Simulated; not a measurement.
Calculated with an electronic-structure code (gas phase, PBE0-D4/def2-TZVP geometries, no zero-point term in ΔE). CBS: MP2 limit from def2 TZ/QZ plus the TZ coupled-cluster correction, frozen cores. DFT in def2-TZVPP. B3LYP here is the variant with VWN-RPA as its local correlation; programs differ in this. Elements past krypton have def2 core potentials. For Sn outer-core shells are correlated without core-valence functions, which leaves a few kJ/mol of doubt a bond. One conformer a species, not always the lowest.

Reaction (redistribution): `C[Si](F)(F)[SnH3]` + `C=C[O][AlH2]` → `C[Si](F)(F)[O][AlH2]` + `C=[CH][SnH3]`

```
             level  ΔE (kJ/mol)  difference from CCSD(T)/CBS
           PBE0-D4       -156.4                         28.5
          B3LYP-D4       -165.8                         19.1
           ωB97M-V       -174.5                         10.4
               PBE       -140.6                         44.3
             B3LYP       -164.2                         20.7
     HF/def2-TZVPP       -198.2                        -13.3
   CCSD/def2-TZVPP       -189.7                         -4.8
CCSD(T)/def2-TZVPP       -187.0                         -2.1
      HF/CBS(def2)       -200.5                        -15.6
     MP2/CBS(def2)       -191.2                         -6.3
       CCSD(T)/CBS       -184.9                            0
```

Largest T1 diagnostic among the species: 0.013.

From PBE to PBE0 (25 % exact exchange), in def2-TZVPP and without D4, ΔE moves by −15.1 kJ/mol. In def2-TZVPP, CCSD(T) changes the Hartree–Fock value by +11.3 kJ/mol (the triples alone add +2.8 kJ/mol) and MP2 changes it by +5.0 kJ/mol.

CCSD(T)/CBS has its own doubt, a few kJ/mol and more with outer-core shells, so smaller differences from it don't rank the levels.

Wall times of runs on species here (9 to 11 atoms): PBE0-D4/def2-TZVPP single point (4 runs), 1.5 to 5.5 s each on 2 to 4 threads; B97M-V/def2-TZVPP single point (2 runs), 4 to 10 s each on 2 threads; PBE0-D4/def2-TZVP relaxation (4 runs), 12 to 37 s each on 2 to 4 threads, plus one NVIDIA H100 GPU for one of the runs; PBE0-D4/def2-TZVP vibrational analysis (2 runs), 69 s to 2.1 min each on 2 threads. They ran on various AMD EPYC and Arm Neoverse processors (where recorded). Some hosts and some GPUs were shared with other jobs. The program was a development build.
